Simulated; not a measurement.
Correlation energies from several functionals, in hartree. Species: Ra+ [Rn] 7s1; P3+ [Ne] 3s2. Method: non-relativistic Kohn-Sham, PBE, spin-polarised, spherical densities, point nucleus; computed with a radial shooting solver on a logarithmic mesh with Libxc functionals. Every spin shell is full or empty, so the densities are truly spherical. Functionals are evaluated on that one density, not self-consistently.

functional      Ra+       P3+
PW92        -9.1478   -1.0004
Wigner      -4.6795  -0.62903
Chachiyo    -9.0514  -0.98321
PBE         -5.4054  -0.44134
PBEsol      -6.0452  -0.52416
LYP         -4.7324  -0.51025
P86         -6.0784  -0.50753
PW91        -5.7973  -0.49138
AM05        -8.6323  -0.90128
OP (B88)    -4.6427  -0.49165
TPSS        -5.4012  -0.44609
revTPSS     -5.4459  -0.45788
r2SCAN      -5.4600  -0.45128
B95         -6.7369  -0.53688
Tao-Mo      -5.2874  -0.40190

Time and hardware: of two timed runs behind this, the shorter took 0.19 s of wall time and the longer 0.47 s, on one thread (processor not recorded).
